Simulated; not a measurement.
The numbers below are computed, except where a source is named.
All-electron atom: Ce in [Xe] 4f1.5 5d0.5 6s2 (fractional occupations, a model configuration). Code: a radial shooting solver on a logarithmic mesh with Libxc functionals. Model: Dirac Kohn-Sham, LDA (Slater exchange, Perdew-Wang correlation), spin-unpolarised, spherical densities, point nucleus; open shells are shared between the two j in proportion to 2j + 1.

Radial electron density D(r) = 4 pi r^2 rho(r):

```
   r/bohr * D(r) (the largest magnitude, 96.6, reaches the edge; | marks zero)
 0.001609 |   *
 0.002198 |     *
 0.002979 |        *
  0.00407 |             *
 0.005515 |                    *
 0.007535 |                            *
  0.01021 |                                    *
  0.01395 |                                          *
  0.01891 |                                           *
  0.02583 |                                        *
  0.03501 |                                      *
  0.04782 |                                            *
  0.06534 |                                                      *
  0.08855 |                                                      *
    0.121 |                                           *
   0.1639 |                                           *
    0.224 |                                                *
   0.3035 |                                *
   0.4147 |                 *
    0.562 |                    *
   0.7678 |               *
    1.041 |       *
    1.422 |    *
    1.927 |  *
    2.632 |*
    3.596 |*
    4.873 *
    6.658 *
    9.023 *
    12.33 *
```

D(r) has 4 maxima, at r = 0.0173, 0.0761, 0.213, 0.594 bohr, and minima at 0.0334, 0.141, 0.435 bohr, inside which lie 2.02, 11.18, 29.03 electrons.

Timing: the run behind this needed 0.2 s of wall time on one thread (processor not recorded).
